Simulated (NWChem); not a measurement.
|  | SMILES | formula | geometry optimised at |
|---|---|---|---|
| A | OCB(O)C#C | C3H5BO2 | PBE0/def2-SVP |
| B | CC[SiH2]O | C2H8OSi | PBE0/def2-SVP |
| C | [SiH](O)(C)C | C2H8OSi | PBE0/def2-SVP |
| D | O=C1OCB1O | C2H3BO3 | PBE0/def2-SVP |

Q: Rank by dipole moment, lowest first, as NWChem gives it at B3LYP/def2-TZVP. Flexible species stand in one conformer each, which need not be the lowest.

A: B (1.63 D), C (1.92 D), A (3.26 D), D (3.65 D)
